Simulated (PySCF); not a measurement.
A calculated (TPSS, PySCF 2.14, x2c-QZVPPall, the spin-free X2C one-electron Hamiltonian (Gaussian nucleus)) atom or ion has these occupied shells.

```json
{"shell": "1s α", "electrons": "1", "orbital energy (eV)": "-92924.3", "rms radius, mean of both spins (bohr)": "0.0175"}
{"shell": "1s β", "electrons": "1", "orbital energy (eV)": "-92924.2", "rms radius, mean of both spins (bohr)": "0.0175"}
{"shell": "2s α", "electrons": "1", "orbital energy (eV)": "-16773.1", "rms radius, mean of both spins (bohr)": "0.0706"}
{"shell": "2s β", "electrons": "1", "orbital energy (eV)": "-16773.1", "rms radius, mean of both spins (bohr)": "0.0706"}
{"shell": "2p α", "electrons": "3", "orbital energy (eV)": "-14390.1", "rms radius, mean of both spins (bohr)": "0.0653"}
{"shell": "2p β", "electrons": "3", "orbital energy (eV)": "-14390.1", "rms radius, mean of both spins (bohr)": "0.0653"}
{"shell": "3s α", "electrons": "1", "orbital energy (eV)": "-4080.3", "rms radius, mean of both spins (bohr)": "0.180"}
{"shell": "3s β", "electrons": "1", "orbital energy (eV)": "-4080.2", "rms radius, mean of both spins (bohr)": "0.180"}
{"shell": "3p α", "electrons": "3", "orbital energy (eV)": "-3397.2", "rms radius, mean of both spins (bohr)": "0.183"}
{"shell": "3p β", "electrons": "3", "orbital energy (eV)": "-3397.1", "rms radius, mean of both spins (bohr)": "0.183"}
{"shell": "3d α", "electrons": "5", "orbital energy (eV)": "-2684.1", "rms radius, mean of both spins (bohr)": "0.168"}
{"shell": "3d β", "electrons": "5", "orbital energy (eV)": "-2684.1", "rms radius, mean of both spins (bohr)": "0.168"}
{"shell": "4s α", "electrons": "1", "orbital energy (eV)": "-956.94", "rms radius, mean of both spins (bohr)": "0.393"}
{"shell": "4s β", "electrons": "1", "orbital energy (eV)": "-956.90", "rms radius, mean of both spins (bohr)": "0.393"}
{"shell": "4p α", "electrons": "3", "orbital energy (eV)": "-731.55", "rms radius, mean of both spins (bohr)": "0.420"}
{"shell": "4p β", "electrons": "3", "orbital energy (eV)": "-731.51", "rms radius, mean of both spins (bohr)": "0.420"}
{"shell": "4d α", "electrons": "5", "orbital energy (eV)": "-466.64", "rms radius, mean of both spins (bohr)": "0.445"}
{"shell": "4d β", "electrons": "5", "orbital energy (eV)": "-466.58", "rms radius, mean of both spins (bohr)": "0.445"}
{"shell": "4f α", "electrons": "7", "orbital energy (eV)": "-181.17", "rms radius, mean of both spins (bohr)": "0.469"}
{"shell": "4f β", "electrons": "7", "orbital energy (eV)": "-181.10", "rms radius, mean of both spins (bohr)": "0.469"}
{"shell": "5s α", "electrons": "1", "orbital energy (eV)": "-180.04", "rms radius, mean of both spins (bohr)": "0.859"}
{"shell": "5s β", "electrons": "1", "orbital energy (eV)": "-179.88", "rms radius, mean of both spins (bohr)": "0.859"}
{"shell": "5p α", "electrons": "3", "orbital energy (eV)": "-115.68", "rms radius, mean of both spins (bohr)": "0.976"}
{"shell": "5p β", "electrons": "3", "orbital energy (eV)": "-115.54", "rms radius, mean of both spins (bohr)": "0.976"}
{"shell": "5d α", "electrons": "5", "orbital energy (eV)": "-41.796", "rms radius, mean of both spins (bohr)": "1.26"}
{"shell": "5d β", "electrons": "5", "orbital energy (eV)": "-41.406", "rms radius, mean of both spins (bohr)": "1.26"}
{"shell": "6s α", "electrons": "1", "orbital energy (eV)": "-25.675", "rms radius, mean of both spins (bohr)": "2.15"}
{"shell": "6s β", "electrons": "1", "orbital energy (eV)": "-23.536", "rms radius, mean of both spins (bohr)": "2.15"}
{"shell": "6p α", "electrons": "3", "orbital energy (eV)": "-13.879", "rms radius, mean of both spins (bohr)": "2.76"}
```

Name the element and its charge.

Po⁺ (polonium, charge +1), in [Xe] 4f14 5d10 6s2 6p3, high-spin 4S determinant.
